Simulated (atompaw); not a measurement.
## PBEsol PAW (atompaw) dataset for astatine, non-relativistic all-electron reference.

atompaw 4.2.0.5 was run on this input:

```
At 85
GGA-PBESOL loggrid 2001 logderivrange -3 5 201
6 6 5 4 0 0
6 1 4.75
0 0 0
c
c
c
c
c
v
c
c
c
c
v
c
c
c
c
2
2.45 2.15 1.85 1.50
y
3.05
n
y
2.15
n
y
0.05
y
0.6
n
custom polynom gramschmidtortho sinc
bessel
2.45
2.15
2.45
2.45
2.35
2.35
PWSCFOUT
UPFDX 0.0125d0 UPFXMIN -7.d0 UPFZMESH 85.d0
END
```

Command:

```bash
atompaw < At.input > At.log
```

Resulting log (summary file):

```
Completed calculations for At (AE)

 Exchange-correlation type: GGA, Perdew-Burke-Ernzerhof modified (PBEsol)

 Radial integration grid is logarithmic
 r0 =   8.1181477E-05 h =   6.9004256E-03   n =      2001 rmax =   8.0000000E+01

 Non-relativistic calculation

 AEatom converged in  33 iterations
   nz     =  85.00
   delta  =       7.099319989396E-18

 All Electron Orbital energies:
  n  l      occupancy      energy
  1  0      2.0000000E+00 -6.2572086E+03
  2  0      2.0000000E+00 -1.0640694E+03
  3  0      2.0000000E+00 -2.5828162E+02
  4  0      2.0000000E+00 -5.9820195E+01
  5  0      2.0000000E+00 -1.1058381E+01
  6  0      2.0000000E+00 -1.2499294E+00
  2  1      6.0000000E+00 -1.0263186E+03
  3  1      6.0000000E+00 -2.4014586E+02
  4  1      6.0000000E+00 -5.1732541E+01
  5  1      6.0000000E+00 -8.2024731E+00
  6  1      4.7500000E+00 -6.3585104E-01
  3  2      1.0000000E+01 -2.0625445E+02
  4  2      1.0000000E+01 -3.6741965E+01
  5  2      1.0000000E+01 -3.4318817E+00
  4  3      1.4000000E+01 -1.6258380E+01

 Total energy
   Total                    :   -42531.66521574311628

 ---
 Completed calculations for At (SC)

 Exchange-correlation type: GGA, Perdew-Burke-Ernzerhof modified (PBEsol)

 Radial integration grid is logarithmic
 r0 =   8.1181477E-05 h =   6.9004256E-03   n =      2001 rmax =   8.0000000E+01

 Non-relativistic calculation

 SCatom converged in   1 iterations
   nz     =  85.00
   delta  =       6.179619040958E-19

 Valence Electron Orbital energies:
  n  l      occupancy      energy
   6  0      2.0000000E+00 -1.2499294E+00
   6  1      4.7500000E+00 -6.3585104E-01

 Total energy
   Total                    :   -42531.66521574325452
   Valence                  :     -773.37381197576201

 PAW parameters:
       lmax =            2
         rc =    2.4529212251856136
        irc =         1496
   rc_shape =    2.1515035626730263
    rc_vloc =    1.8612570798723551
    rc_core =    1.5027977139496966
   Vloc: truncated form - Vps(r)=A.sin(qr)/r for r<rc
   Projector type: polynomial pseudization + Gram-Schmidt ortho.
   Sinc^2 compensation charge shape zeroed at   2.1515E+00

 Number of basis functions     6
 No.   n  nodes  l      Energy         Cp coeff         Occ
  1    6    5    0   -0.1249929E+01  0.1000000E+01  0.2000000E+01
  2  999    6    0    0.3050000E+01  0.9718636E-01  0.0000000E+00
  3    6    4    1   -0.6358510E+00  0.1000000E+01  0.4750000E+01
  4  999    5    1    0.2150000E+01  0.4057096E-01  0.0000000E+00
  5  999    3    2    0.5000000E-01  0.1000000E+01  0.0000000E+00
  6  999    4    2    0.6000000E+00  0.1814671E-02  0.0000000E+00

 Eigenvalues of overlap operator (in the basis of projectors):
    1        7.28343904E-03
    2        1.86191821E-01
    3        7.34105578E-01
    4        1.79570643E+00
    5        2.88447772E+00
    6        1.93465005E+01

 Orbital leakage outside PAW augmentation regions
   orb  is_core?  %out_of_sphere
   1 0    T           0.00
   2 0    T           0.00
   3 0    T          -0.00
   4 0    T           0.00
   5 0    T           0.01
   6 0    F          32.14
   2 1    T           0.00
   3 1    T           0.00
   4 1    T           0.00
   5 1    T           0.03
   6 1    F          52.88
   3 2    T           0.00
   4 2    T           0.00
   5 2    T           0.63
   4 3    T           0.00

 Summary of PAW energies
   Total valence energy     :   -773.37381237508737
   Smooth energy            :     -7.24667502013720
   One center               :   -766.12713735495015
   Smooth kinetic           :      5.45509274370791
   Vloc energy              :      1.68861133032088
   Smooth exch-corr         :    -28.07981781265126
   One-center xc            :   -730.29498057938804
```

Note: ghost state, extra bound levels that the all-electron valence spectrum of the same l lacks: d at -34.3 eV. A true bound ghost makes a file unfit for plane-wave use.

The run took about 0.73 s on one core of a shared server CPU.
